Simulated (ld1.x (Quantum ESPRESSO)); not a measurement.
**P: RRKJ pseudisation with LDA (PZ), scalar-relativistic reference atom.**

Input for ld1.x (Quantum ESPRESSO) 7.5:

```
&input
   title='P', zed=15., rel=1, dft='PZ', iswitch=3,
   config='[Ne] 3s2 3p3 3d-2',
   nld=3, rlderiv=1.85, eminld=-3.0, emaxld=5.0, deld=0.02
 /
 &inputp
   pseudotype=2, tm=.false., rho0=0.001, lloc=1,
   nlcc=.false.,
   file_pseudopw='P.UPF', file_wfcaegen='ae.wfc', file_wfcncgen='nc.wfc', file_beta='beta', file_chi='chi'
 /
3
3S  1  0   2.00   0.00  1.25  1.25  0.0
3D  3  2  -2.00   0.35  1.50  1.50  0.0
3P  2  1   3.00   0.00  1.70  1.70  0.0
 &test
   configts(1)='3s2 3p3'
 /
```

Command:

```bash
ld1.x < P.in > P.out
```

The program printed (shortened: banner, matrices, multipoles, cross overlaps and the repeated all-electron block are left out):

```
[... start of the log left out ...]
     3 1     3P 1( 3.00)        -0.4118        -0.2059        -5.6027

     final scf error:  8.3E-15 reached in  24 iterations

     Etot =    -681.573995 Ry,    -340.786998 Ha,   -9273.286620 eV

     Ekin =     683.095653 Ry,     341.547827 Ha,    9293.989829 eV
     Encl =   -1627.779203 Ry,    -813.889602 Ha,  -22147.064314 eV
     Eh   =     306.786442 Ry,     153.393221 Ha,    4174.042178 eV
     Exc  =     -43.676886 Ry,     -21.838443 Ha,    -594.254312 eV

     normalization and overlap integrals

     s(1S/1S) =  1.000000  <r> =   0.1039  <r2> =    0.0145  r(max) =   0.0675
     s(2S/2S) =  1.000000  <r> =   0.5220  <r2> =    0.3251  r(max) =   0.4187
     s(2P/2P) =  1.000000  <r> =   0.4863  <r2> =    0.2972  r(max) =   0.3515
     s(3S/3S) =  1.000000  <r> =   1.8935  <r2> =    4.1843  r(max) =   1.5557
     s(3P/3P) =  1.000000  <r> =   2.3728  <r2> =    6.7910  r(max) =   1.8302

     ------------------------ End of All-electron run ------------------------

     --------------------- Generating NC pseudopotential ---------------------

      Generating local pot.: lloc=1, matching radius rcloc =   1.7000
     Message from routine compute phi:
     negative determinant

      ld=   0.741099 f2ae -2.114651 faenor  0.171279
           0        1148        1147   101.18492657757686

 %%%%%%%%%%%%%%%%%%%%%%%%%%%%%%%%%%%%%%%%%%%%%%%%%%%%%%%%%%%%%%%%%%%%%%%%%%%%%%
     Error in routine compute_chi (1):
     n is too large
 %%%%%%%%%%%%%%%%%%%%%%%%%%%%%%%%%%%%%%%%%%%%%%%%%%%%%%%%%%%%%%%%%%%%%%%%%%%%%%

     stopping ...
```

The run stopped because the Bessel-function wave could not be built (negative determinant in compute_phi), and the routine for χ then failed on it.

The run took about 0.09 s on one core of a shared server CPU.
